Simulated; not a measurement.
Spin states of W(O)2(OH) ([O]=[W](=[O])[OH]). Each multiplicity (2, 4) was relaxed separately from this start (or a copy with other small noise):

```xyz
5

W      0.3146    -0.3873     0.2433
O      1.8844    -0.7955    -0.1784
O     -0.2422    -1.1060     1.6814
O     -0.7092     0.8194    -0.6109
H     -1.2476     1.4694    -1.1354
```

Charge 0. Energies are electronic, without zero-point terms. Only these multiplicities were tried. The multiplicity alone is fixed; the spatial state is the one that the search reached.

**Question.** What spin state does B3LYP (VWN5)/def2-TZVP with def2 ECPs (unrestricted) prefer here?

**Answer.** Doublet < quartet. The doublet lies lowest; the quartet follows 73.2 kcal/mol above it.

```csv
state,ΔE (kcal/mol),<S²>,point group,bonding,Hessian
doublet,0.0,0.76,C1,"same bonds, pyramidal, angles summing to 351°",minimum
quartet,73.2,3.76,Cs,"same bonds, trigonal planar",minimum
```

- doublet: distances W1–O2 1.717 Å, W1–O3 1.718 Å, W1–O4 1.894 Å; angles at W1 112, 118, 121°.
- quartet: distances W1–O2 1.964 Å, W1–O3 1.704 Å, W1–O4 1.911 Å; angles at W1 110, 117, 132°.

Spin–orbit coupling is left out, which matters for heavy atoms.
